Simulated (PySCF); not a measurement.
Al(Cl)3(HOMe) (CH₄AlCl₃O), SMILES CO.[Cl][Al]([Cl])[Cl] (of its parts, which are bonded in the computed structure), neutral, multiplicity 1.

Geometry optimised at B3LYP-D3(BJ)/def2-SVP. The structure was generated by enumeration; whether it is a known compound was not checked.

Calculation: PySCF with B3LYP-D3(BJ)/def2-SVP.

Frequencies are harmonic and unscaled.

Computed harmonic wavenumbers and intensities:
```tsv
mode	ν (cm⁻¹)	IR (km/mol)	moving atoms (share of kinetic energy)
1	38	0.7	C 40 %, Cl 33 %, H 24 %
2	96	3.0	Cl 48 %, C 31 %, H 16 %
3	131	3.8	Cl 73 %, O 15 %
4	136	1.8	H 89 %
5	142	5.5	Cl 77 %, Al 9 %
6	184	30.2	Cl 45 %, Al 21 %, O 18 %, C 12 %
7	206	2.5	O 41 %, Cl 29 %, H 22 %
8	269	6.2	O 32 %, Cl 22 %, C 16 %, H 15 %, Al 15 %
9	375	3.3	Cl 82 %, O 13 %
10	432	137.3	H 48 %, Al 23 %, O 20 %
11	493	35.9	H 36 %, Al 30 %, O 25 %, Cl 8 %
12	578	168.4	Al 68 %, Cl 31 %
13	601	167.7	Al 66 %, Cl 25 %
14	1019	61.4	C 47 %, O 37 %, H 16 %
15	1097	120.4	H 82 %, O 10 %, C 8 %
16	1174	0.9	H 78 %, C 17 %
17	1332	65.9	H 74 %, C 14 %, O 12 %
18	1461	1.5	H 90 %, C 9 %
19	1467	11.2	H 95 %
20	1479	14.7	H 97 %
21	3062	17.8	H 98 %
22	3171	5.4	H 90 %, C 10 %
23	3187	1.1	H 90 %, C 10 %
24	3775	137.3	H 94 %
```
